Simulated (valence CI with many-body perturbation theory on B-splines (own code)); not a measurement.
## Fr15+: magnetic and hyperfine properties of the levels

Calculated by relativistic CI+MBPT: four valence electrons over a frozen Dirac-Fock core [Xe] 4f14, a basis of 9 s, 9 p, 10 d, 8 f, 5 g, 3 h, 1 i functions for each j, with the one-electron correlation potential Σ1 (screened to all orders), the two-electron term Σ2, the three-electron term Σ3, Breit, model QED; selected single and double excitations, second order for the rest (own B-spline code, finite nucleus).

No measured levels were compared; by estimate terms of the open shell hold to 2 to 4 % of their energy, and close levels can change places. The list stops below the first excitations out of the core. Only levels of the ground parity were solved; by the run's estimate the other parity begins above the list, which can be wrong where configurations are misplaced.

A/g_I is the dipole constant over the nuclear g factor μ/I (μ in nuclear magnetons, uniformly magnetised nucleus), B/Q the quadrupole constant per barn. Both hold the static response of the core; the bare values leave it out. Large factors of s and p1/2 electrons are usually good to 5 to 10 %; those of open d and f shells near neutrality can be off by tens of per cent, and small factors of p3/2, d and f electrons come from cancelling terms and can be off by a factor of two or in sign, in half-filled shells by more. B is blank for J = 1/2, where it vanishes, and for nearly pure S terms. Energies count from the lowest level. Levels with J = 0 are left out.

Levels are named by their leading jj configuration (3d3/2^4 stands for four electrons in 3d with j = 3/2), which in mixed levels can hold well under half, so a name can repeat and another be missing. Letters in brackets count levels of one name in rising energy.

```csv
Level,E (eV),g,A/g_I (MHz),A/g_I bare,B/Q (MHz/b),B/Q bare
(5d3/2^3 5d5/2) J=1,4.634,1.499,-2260,-553,1710,1500
(5d3/2^3 5d5/2) J=2,6.780,1.320,1050,2380,3520,3110
(5d3/2^3 5d5/2) J=4,7.048,1.105,3890,4490,-481,-662
(5d3/2^3 5d5/2) J=3,7.572,1.218,2670,3710,2230,1870
(5d3/2^2 5d5/2^2) J=4 [a],11.625,1.161,2890,3610,-2360,-2250
(5d3/2^2 5d5/2^2) J=2 [a],11.689,1.125,1810,2070,3680,3360
(5d3/2^2 5d5/2^2) J=3 [a],11.946,1.103,2930,3310,881,790
(5d3/2^2 5d5/2^2) J=5,12.849,1.083,3740,4160,4270,3750
(5d3/2^2 5d5/2^2) J=1,13.310,1.170,3570,4500,323,239
(5d3/2^2 5d5/2^2) J=6,13.510,1.087,3910,4410,5100,4460
(5d3/2^2 5d5/2^2) J=4 [b],14.279,1.033,4500,4780,-1630,-1400
(5d3/2^2 5d5/2^2) J=3 [b],14.298,1.118,3910,4590,1580,1400
(5d3/2^2 5d5/2^2) J=2 [b],14.441,1.110,3580,4130,1650,1460
(5d3/2^2 5d5/2^2) J=2 [c],16.689,1.011,5440,5790,-591,-590
(5d3/2^2 5d5/2^2) J=4 [c],16.976,1.234,2030,3020,5920,5320
(5d3/2 5d5/2^3) J=3 [a],18.524,1.151,2040,2530,797,815
(5d3/2 5d5/2^3) J=4 [a],18.810,1.109,2860,3260,-1390,-1310
(5d3/2^2 5d5/2^2) J=2 [d],19.199,1.244,2450,3580,-1800,-1540
(5d3/2 5d5/2^3) J=1 [a],19.421,0.882,5120,4580,1820,1560
(5d3/2 5d5/2^3) J=5,19.527,1.148,2940,3580,-3140,-2840
(5d3/2 5d5/2^3) J=6,19.807,1.077,3740,4120,6500,5910
(5d3/2 5d5/2^3) J=2 [a],21.076,1.027,4510,4760,4030,3500
(5d3/2 5d5/2^3) J=3 [b],21.401,1.091,3590,4030,2260,2180
(5d3/2 5d5/2^3) J=3 [c],23.798,1.064,4090,4470,6440,5670
(5d3/2 5d5/2^3) J=1 [b],23.798,1.446,-1030,644,-2910,-2550
(5d3/2 5d5/2^3) J=4 [b],24.215,1.040,4270,4540,6280,5730
(5d3/2 5d5/2^3) J=2 [b],24.679,1.117,3520,4090,-5970,-5290
(5d5/2^4) J=4,26.521,1.162,2390,3010,-5590,-4930
(5d5/2^4) J=2,28.735,1.039,3310,3370,1370,1160
```

The calculation behind this took 3.1 min of wall time on one thread of Intel Xeon Platinum 8488C (Sapphire Rapids). The host was shared, so the time is rough.
